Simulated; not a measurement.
Start from `C[CH2][SbH][SH]` and change one atom or group to get `[CH3][SbH][SH]`.

PBE0-D4/def2-TZVP geometries, multiplicity 1. Each molecule was computed in one conformer, which needn't be the lowest.

Elements past krypton have def2 core potentials.

| property | `C[CH2][SbH][SH]` |
| --- | --- |
| size of the dipole moment (ωB97M-V/def2-TZVPP) / D | 1.85 |
| LUMO energy (B3LYP/def2-TZVPP) / eV | -1.16 |
| size of the dipole moment (B3LYP/def2-TZVPP) / D | 1.86 |
| HOMO energy (B3LYP/def2-TZVPP) / eV | -6.67 |
| size of the dipole moment (PBE/def2-TZVPP) / D | 1.79 |
| HOMO energy (ωB97M-V/def2-TZVPP) / eV | -8.96 |

Give the same properties after the change, and the shifts. (Best estimate.)

Computed: 
```tsv
property	`[CH3][SbH][SH]`	shift
size of the dipole moment (ωB97M-V/def2-TZVPP) / D	1.97	0.12
LUMO energy (B3LYP/def2-TZVPP) / eV	-1.13	0.03
size of the dipole moment (B3LYP/def2-TZVPP) / D	1.93	0.07
HOMO energy (B3LYP/def2-TZVPP) / eV	-6.88	-0.21
size of the dipole moment (PBE/def2-TZVPP) / D	1.90	0.11
HOMO energy (ωB97M-V/def2-TZVPP) / eV	-9.28	-0.32
```

Dipoles are sizes alone; their direction can turn.

B3LYP here is the variant with VWN-RPA as its local correlation; programs differ in this.

Spin–orbit coupling is left out; it splits and shifts lone-pair levels of the heavy atoms by tenths of an eV.

Positive LUMOs are unbound, so they and the gaps depend on the basis.

Wall times of runs on species here (8 to 11 atoms): PBE0-D4/def2-TZVPP single point (2 runs), 3.4 to 3.5 s each on 2 to 4 threads; B97M-V/def2-TZVPP single point, 12 s on 2 threads; PBE0-D4/def2-TZVP relaxation (2 runs), 25 to 30 s each on 2 to 4 threads; PBE0-D4/def2-TZVP vibrational analysis, 2.2 min on 2 threads. The processor was Arm Neoverse V1. The hosts were shared with other jobs. The program was a development build.
